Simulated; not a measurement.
Reactions of FH$_{2}$InO (`[OH][InH][F]`).

Program: an electronic-structure code. Geometries: PBE0-D4/def2-TZVP. ΔE: electronic, gas phase. CCSD(T)/CBS is the MP2 limit (def2-TZVPP, def2-QZVPP) plus CCSD(T) − MP2 in def2-TZVPP, frozen cores. This one scheme is used for every species, atoms too. Functionals use def2-TZVPP. Open shells (•) are unrestricted, without spin–orbit coupling. Spin–orbit coupling would lower the free atoms: a little for F. Elements past krypton have def2 core potentials. For Ga, Ge, In outer-core shells are correlated without core-valence functions, so the limit isn't a true one: a few kJ/mol of doubt a bond, and 10 to 20 or more in all where bonds break to atoms. Scalar relativity is left out up to krypton. Each species was taken in one conformer, which may not be the lowest.

```
                                                                                         reaction  PBE-D4 (kJ/mol)  ωB97M-V (kJ/mol)  CCSD/CBS(def2) (kJ/mol)  r2SCAN-D4 (kJ/mol)
              `[OH][InH][F]` + `[OH][GeH]([OH])[GeH3]` → `[F][InH][GeH3]` + `[OH][GeH]([OH])[OH]`              -51               -61                      -59                 -58
                                                 `[OH][InH][F]` + `[CH3]`• → `[OH][In][F]`• + CH₄             -192              -173                     -162                -172
                `[OH][InH][F]` + `C[N](C)[Ga]([OH])[F]` → `C[N](C)[InH][OH]` + `[OH][Ga]([F])[F]`               23                23                       24                  23
                                                     `[OH][InH][F]` + H₂O → `[OH][InH][OH]` + H–F               31                33                       29                  33
`[OH][InH][F]` + `[SiH3][O][In]([Cl])[O][SiH3]` → `[OH][InH][Cl]` + `[F][In]([O][SiH3])[O][SiH3]`                1                 1                        2                   1
                                          `[OH][InH][F]` + `CC(N)O` → `[OH][In]([OH])[F]` + `CCN`              -53               -50                      -61                 -53
                                                       `[OH][InH][F]` + F• → `[OH][In][F]`• + H–F             -320              -282                     -283                -295
                             `[OH][InH][F]` + `FC(F)C(F)(F)F` → `[OH][In]([F])[F]` + `FCC(F)(F)F`              -89               -88                     -101                 -89
```

(1) Give the CCSD(T)/CBS values in the same order. (Best estimate.)

Largest T1 diagnostic: 0.021, for `[OH][In][F]`•.

## Answers

(1) The program gave: -56, -167, 22, 27, 2, -63, -290, -102 kJ/mol.

Wall-clock times of runs on species here (2 to 13 atoms): PBE-D4/def2-TZVPP single point (22 runs), 0.2 to 17 s each on 2 to 4 threads, plus one NVIDIA H100 GPU for 3 of the runs; B97M-V/def2-TZVPP single point (18 runs), 0.45 to 31 s each on 2 to 4 threads, plus one NVIDIA H100 GPU for one of the runs; MP2/def2-QZVPP single point (14 runs), 3.2 to 27 s each on 2 to 4 threads, plus one NVIDIA H100 GPU for 5 of the runs; PBE0-D4/def2-TZVP vibrational analysis (17 runs), 0.8 s to 3.1 min each on 2 to 4 threads, plus one NVIDIA H100 GPU for one of the runs. They ran on various AMD EPYC and Arm Neoverse processors (where recorded). Some hosts and some GPUs were shared with other jobs. The program was a development build.
